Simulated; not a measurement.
Question: Bh+, 106 electrons, occupied as [Rn] 5f14 6d3.5 7s2 6f0.5 (fractional occupations, a model configuration). All-electron calculation, Dirac Kohn-Sham, PBE, spin-unpolarised, spherical densities, point nucleus; open shells are shared between the two j in proportion to 2j + 1. Program: a radial shooting solver on a logarithmic mesh with Libxc functionals. Some entries of the table are withheld. Estimate them.

orbital,occ.,eigenvalue (eV),<r> (bohr),<r^2> (bohr^2)
1s1/2,2,-170179.8,0.01063,0.0001634
2s1/2,2,-33832.00,0.04373,0.002345
2p1/2,2,-32730.70,0.03450,0.001551
2p3/2,4,-24310.17,0.04706,0.002705
3s1/2,2,-8945.184,0.1153,0.01541
3p1/2,2,-8454.567,0.1074,0.01362
3p3/2,4,-6438.949,0.1297,0.01962
3d3/2,4,-5730.065,0.1109,0.01444
3d5/2,6,-5367.924,0.1171,0.01597
4s1/2,2,-2490.958,0.2480,0.06965
4p1/2,2,-2262.600,0.2445,0.06829
4p3/2,4,-1699.110,0.2860,0.09296
4d3/2,4,-1359.294,0.2781,0.08907
4d5/2,6,-1264.471,0.2894,0.09626
4f5/2,6,-817.2791,(1),0.08409
4f7/2,8,-789.9480,(2),0.08730
5s1/2,2,-620.6220,0.4960,0.2754
5p1/2,2,-523.1863,0.5077,0.2899
5p3/2,4,-368.3677,0.5921,0.3937
5d3/2,4,-230.9351,0.6347,0.4570
5d5/2,6,-208.6221,0.6615,0.4963
6s1/2,2,-110.8529,1.051,1.232
6p1/2,2,(3),1.143,1.465
5f5/2,6,-51.2283,0.8206,0.7940
6p3/2,4,(4),1.392,2.176
5f7/2,8,-47.1421,0.8425,0.8383
7s1/2,2,-17.6892,2.614,7.644
6d3/2,1.4,-17.3625,1.922,4.264
6d5/2,2.1,-15.3969,2.051,4.862
6f5/2,0.214286,-2.0635,9.639,104.4
6f7/2,0.285714,-2.0612,9.661,104.8

Answer: 
(1) 4f5/2 <r> (bohr): 0.2696
(2) 4f7/2 <r> (bohr): 0.2749
(3) 6p1/2 eigenvalue (eV): -78.9537
(4) 6p3/2 eigenvalue (eV): -50.9115

Run time: the calculation behind this took 0.31 s of wall time on one thread (processor not recorded).
